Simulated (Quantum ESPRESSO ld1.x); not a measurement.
The numbers below are computed, except where a source is named.
All-electron atom: the protactinium ion Pa+ in [Rn] 5f2 7s2.

Level of theory: non-relativistic Kohn-Sham, LDA (Slater exchange, VWN5 correlation), spin-polarised, spherical densities, point nucleus; open shells are filled with parallel spins first; relativity is left out, which matters for an element this heavy (ld1.x of Quantum ESPRESSO 7.5).

Energy parts (eV):
part                       energy
total                  -680313.21
kinetic                 680120.90
electron-nucleus      -1613501.70
Hartree                 264421.87
exchange-correlation    -11354.28

Orbitals (lengths in bohr, moments of r in powers of bohr; <r^-3> diverges for s and p1/2; r(max) is where P^2 peaks):
orbital  occ.  eigenvalue (eV)   r(max)   <1/r>       <r^4>  <r^-3>
1s down     1         -98141.2  0.01104   90.40   3.432e-07       -
1s up       1         -98141.2  0.01104   90.40   3.432e-07       -
2s up       1         -16984.3  0.05975   21.42  0.00005380       -
2s down     1         -16984.2  0.05975   21.42  0.00005380       -
2p up       3         -16429.1  0.04623   21.48  0.00003335   27170
2p down     3         -16429.1  0.04623   21.48  0.00003335   27170
3s up       1         -4265.63   0.1617   8.423    0.001739       -
3s down     1         -4265.40   0.1617   8.423    0.001739       -
3p up       3         -3994.03   0.1515   8.390    0.001510    6132
3p down     3         -3993.81   0.1515   8.390    0.001509    6132
3d up       5         -3485.03   0.1180   8.340   0.0009664    1114
3d down     5         -3484.87   0.1180   8.341   0.0009663    1114
4s up       1         -1070.89   0.3533   3.801     0.03414       -
4s down     1         -1070.77   0.3533   3.801     0.03413       -
4p up       3         -946.226   0.3500   3.725     0.03523    1570
4p down     3         -946.095   0.3500   3.725     0.03522    1570
4d up       5         -713.583   0.3376   3.573     0.03699   261.1
4d down     5         -713.435   0.3376   3.573     0.03697   261.1
4f up       7         -391.771   0.2871   3.331     0.03903   66.40
4f down     7         -391.565   0.2871   3.331     0.03897   66.40
5s up       1         -238.564   0.7303   1.754      0.6176       -
5s down     1         -237.663   0.7298   1.757      0.6154       -
5p up       3         -190.873   0.7540   1.664      0.7563   368.7
5p down     3         -189.915   0.7534   1.666      0.7534   369.9
5d up       5         -107.940   0.8153   1.460       1.283   50.33
5d down     5         -106.865   0.8143   1.462       1.280   50.55
6s up       1         -43.1285    1.565  0.7575       15.03       -
6s down     1         -42.2485    1.569  0.7528       15.39       -
6p up       3         -29.6440    1.714  0.6723       24.65   61.87
6p down     3         -28.9180    1.721  0.6664       25.51   60.40
5f up       2         -16.8834    1.039  0.9759       9.595   6.084
5f down     0         -15.7989    1.038  0.9699       10.31   6.026
7s up       1          -8.9310    3.748  0.3013       516.9       -
7s down     1          -8.8213    3.780  0.2988       533.7       -

The highest occupied level is 7s down at -8.821 eV. The configuration is held as typed, so some empty levels lie below it. For comparison, the ionisation energy in NIST's Atomic Spectra Database is 11.9 eV (semi-empirical). In exact Kohn-Sham theory the highest level is minus the ionisation energy, but local and semilocal functionals leave it too shallow, through self-interaction and a potential that decays too fast; potentials with the right tail come closer. The density falls to 0.001 e/bohr^3 at r = 5.29 bohr. Spin moment in Bohr magnetons: 2. Summed over all electrons, <r^2> = 94.33 bohr^2, which gives a Langevin (diamagnetic) susceptibility term of -74.7 x 10^-6 cm^3/mol.

Run time: the run behind this took 1.7 s on one thread (processor not recorded).
